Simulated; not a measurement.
Reactions of C2H7B2Cl, SMILES `BCB(C)Cl`.

Calculated with an electronic-structure code (gas phase, PBE0-D4/def2-TZVP geometries, no zero-point term in ΔE). CBS: MP2 limit from def2 TZ/QZ plus the TZ coupled-cluster correction, frozen cores. This one scheme is used for every species. For Se outer-core shells are correlated without core-valence functions, which leaves a few kJ/mol of doubt a bond. Scalar relativity is left out up to krypton. One conformer a species, not always the lowest.

(1) Order these by ΔE at CCSD(T)/CBS, lowest first. (An estimate is asked.)
A. `BCB(C)Cl` + `CC(O)[SeH]` → `B[Se]C(C)O` + `CB(C)Cl`
B. `BCB(C)Cl` + `F[C@H]1[SiH2][C@@H]1Cl` → `BCB(C)F` + `Cl[C@@H]1[SiH2][C@H]1Cl`
C. `BCB(C)Cl` + HCl → `CB(Cl)Cl` + `BC`
D. `BCB(C)Cl` + `[CH3][AlH][OH]` → `B[O][AlH][CH3]` + `CB(C)Cl`

Largest T1 diagnostic: 0.013, for `B[O][AlH][CH3]`.

Answers

(1) D (-125.6 kJ/mol), A (-97.6 kJ/mol), B (-86.2 kJ/mol), C (-65.4 kJ/mol).

Wall-clock times of runs on species here: PBE0-D4/def2-TZVP vibrational analysis (7 runs), 1.5 s to 2.2 min each. They ran on 2 to 4 threads of Arm Neoverse V1 (where recorded). Some shared hosts; development build.
